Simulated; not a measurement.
Values are calculated unless marked as measured or tabulated.
All-electron atom: Cf+ in [Rn] 5f8 6d2 7s1 (not the ground configuration). Code: a radial shooting solver on a logarithmic mesh with Libxc functionals. Model: scalar-relativistic Kohn-Sham, PBE, spin-unpolarised, spherical densities, point nucleus.

Radial electron density D(r) = 4 pi r^2 rho(r):

```
   r/bohr * D(r) (the largest magnitude, 196, reaches the edge; | marks zero)
 0.002478 |                      *
 0.002908 |                          *
 0.003413 |                             *
 0.003973 |                                *
 0.004662 |                                   *
 0.005471 |                                      *
  0.00642 |                                       *
 0.007474 |                                        *
 0.008771 |                                       *
  0.01029 |                                      *
  0.01208 |                                    *
  0.01406 |                                   *
   0.0165 |                                  *
  0.01937 |                                    *
  0.02273 |                                        *
  0.02646 |                                             *
  0.03105 |                                                   *
  0.03643 |                                                      *
  0.04241 |                                                      *
  0.04977 |                                                  *
  0.05841 |                                             *
  0.06854 |                                           *
   0.0798 |                                             *
  0.09364 |                                                  *
   0.1099 |                                                     *
    0.129 |                                                 *
   0.1501 |                                         *
   0.1762 |                                  *
   0.2067 |                                  *
   0.2407 |                                      *
   0.2824 |                                      *
   0.3315 |                               *
    0.389 |                     *
   0.4528 |               *
   0.5314 |             *
   0.6236 |            *
   0.7318 |           *
   0.8519 |        *
   0.9997 |      *
    1.173 |    *
    1.377 |   *
    1.603 |  *
    1.881 | *
    2.207 |*
     2.57 |*
    3.015 *
    3.539 *
    4.153 *
    4.834 *
    5.673 *
    6.657 *
    7.813 *
    9.095 *
```

D(r) has 4 maxima, at r = 0.00747, 0.0385, 0.109, 0.265 bohr, and minima at 0.0156, 0.0680, 0.189 bohr, inside which lie 1.82, 10.74, 30.16 electrons.

Run time: the calculation behind this took 0.32 s of wall time on one thread (processor not recorded).
